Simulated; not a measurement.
Species: Ta V. Configuration: [Xe] 4f14 5d0.75 6p0.25 (fractional occupations, a model configuration).

Method: scalar-relativistic Kohn-Sham, PBE, spin-unpolarised, spherical densities, point nucleus; computed with a radial shooting solver on a logarithmic mesh with Libxc functionals.

Energy parts (hartree):
| part | energy |
|---|---|
| total | -15601.4258 |
| kinetic | 17145.0731 |
| electron-nucleus | -38424.0410 |
| Hartree | 5991.3759 |
| exchange-correlation | -313.8338 |

Orbitals (lengths in bohr, moments of r in powers of bohr; <r^-3> diverges for s and p1/2; r(max) is where P^2 peaks):
[
 {"orbital": "1s", "occ.": "2", "eigenvalue (hartree)": "-2477.493", "<r^-3>": "-", "r(max)": "0.01167", "<r^4>": "6.200e-07", "<r>": "0.01866"},
 {"orbital": "2s", "occ.": "2", "eigenvalue (hartree)": "-426.9912", "<r^-3>": "-", "r(max)": "0.06684", "<r^4>": "0.00009378", "<r>": "0.07894"},
 {"orbital": "2p", "occ.": "6", "eigenvalue (hartree)": "-374.3523", "<r^-3>": "18750", "r(max)": "0.05476", "<r^4>": "0.00007326", "<r>": "0.07057"},
 {"orbital": "3s", "occ.": "2", "eigenvalue (hartree)": "-99.05090", "<r^-3>": "-", "r(max)": "0.1886", "<r^4>": "0.003461", "<r>": "0.2048"},
 {"orbital": "3p", "occ.": "6", "eigenvalue (hartree)": "-83.39715", "<r^-3>": "4159", "r(max)": "0.1865", "<r^4>": "0.003713", "<r>": "0.2049"},
 {"orbital": "3d", "occ.": "10", "eigenvalue (hartree)": "-65.14585", "<r^-3>": "537.5", "r(max)": "0.1519", "<r^4>": "0.002875", "<r>": "0.1856"},
 {"orbital": "4s", "occ.": "2", "eigenvalue (hartree)": "-21.47100", "<r^-3>": "-", "r(max)": "0.4288", "<r^4>": "0.08199", "<r>": "0.4588"},
 {"orbital": "4p", "occ.": "6", "eigenvalue (hartree)": "-16.33754", "<r^-3>": "959.4", "r(max)": "0.4496", "<r^4>": "0.1094", "<r>": "0.4877"},
 {"orbital": "4d", "occ.": "10", "eigenvalue (hartree)": "-9.76956", "<r^-3>": "105.6", "r(max)": "0.4615", "<r^4>": "0.1631", "<r>": "0.5231"},
 {"orbital": "4f", "occ.": "14", "eigenvalue (hartree)": "-2.50825", "<r^-3>": "17.36", "r(max)": "0.4413", "<r^4>": "0.6152", "<r>": "0.6342"},
 {"orbital": "5s", "occ.": "2", "eigenvalue (hartree)": "-4.26800", "<r^-3>": "-", "r(max)": "0.9861", "<r^4>": "2.584", "<r>": "1.089"},
 {"orbital": "5p", "occ.": "6", "eigenvalue (hartree)": "-3.00500", "<r^-3>": "139.7", "r(max)": "1.116", "<r^4>": "4.799", "<r>": "1.259"},
 {"orbital": "5d", "occ.": "0.75", "eigenvalue (hartree)": "-1.54567", "<r^-3>": "8.910", "r(max)": "1.448", "<r^4>": "18.63", "<r>": "1.724"},
 {"orbital": "6p", "occ.": "0.25", "eigenvalue (hartree)": "-1.07124", "<r^-3>": "26.18", "r(max)": "2.772", "<r^4>": "135.5", "<r>": "2.973"}
]

The highest occupied level is 6p at -29.150 eV. The density falls to 0.001 e/bohr^3 at r = 3.34 bohr.

The calculation behind this needed 0.22 s of wall time on one thread (processor not recorded).
